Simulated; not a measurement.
Pd V, configuration [Kr] 4d6 (the NIST ground configuration).

Calculated with a radial shooting solver on a logarithmic mesh with Libxc functionals: scalar-relativistic Kohn-Sham, BLYP, spin-polarised, spherical densities, finite nucleus; open shells are filled with parallel spins first (spin-orbit coupling, left out, can overturn this in heavy ions); Fermi nuclear charge, rms radius 4.5318 fm.

Energy parts (eV):
part                       energy
total                 -137208.621
kinetic                142328.282
electron-nucleus      -329078.766
Hartree                 53423.067
exchange-correlation    -3881.203

Orbitals (lengths in bohr, moments of r in powers of bohr; <r^-3> diverges for s and p1/2):
\begin{tabular}{lrrrrr}
orbital & occ. & eigenvalue (eV) & <r^-3> & <1/r> & <r^2> \\ \hline
1s down & 1 & -24228.85 & - & 48.24 & 0.001371 \\
1s up & 1 & -24228.85 & - & 48.24 & 0.001371 \\
2s up & 1 & -3589.120 & - & 10.94 & 0.02256 \\
2s down & 1 & -3588.292 & - & 10.94 & 0.02256 \\
2p up & 3 & -3224.369 & 3505 & 10.58 & 0.01777 \\
2p down & 3 & -3223.738 & 3506 & 10.58 & 0.01776 \\
3s up & 1 & -695.5146 & - & 3.827 & 0.1647 \\
3s down & 1 & -695.0908 & - & 3.827 & 0.1646 \\
3p up & 3 & -575.7066 & 618.8 & 3.646 & 0.1666 \\
3p down & 3 & -575.2244 & 618.5 & 3.646 & 0.1665 \\
3d up & 5 & -385.4452 & 84.27 & 3.420 & 0.1526 \\
3d down & 5 & -384.6986 & 84.23 & 3.420 & 0.1524 \\
4s up & 1 & -144.2908 & - & 1.476 & 0.9827 \\
4s down & 1 & -140.9061 & - & 1.481 & 0.9795 \\
4p up & 3 & -109.3756 & 104.9 & 1.336 & 1.169 \\
4p down & 3 & -105.8974 & 105.7 & 1.339 & 1.170 \\
4d up & 5 & -58.4799 & 9.715 & 1.057 & 1.817 \\
4d down & 1 & -55.1512 & 9.590 & 1.048 & 1.874 \\
5s up & 0 & -42.6501 & - & 0.5884 & 5.520 \\
5s down & 0 & -41.3137 & - & 0.5718 & 5.762 \\
5p up & 0 & -34.0130 & 17.47 & 0.5148 & 7.138 \\
5p down & 0 & -33.0822 & 16.18 & 0.4998 & 7.460 \\
\end{tabular}

The highest occupied level is 4d down at -55.151 eV. The spin density at the nucleus is -3.535 e/bohr^3 (1s -0.089, 2s -1.613, 3s 0.644, 4s -2.477).

Cost: the run behind this took 0.2 s (wall time) on one thread (processor not recorded).
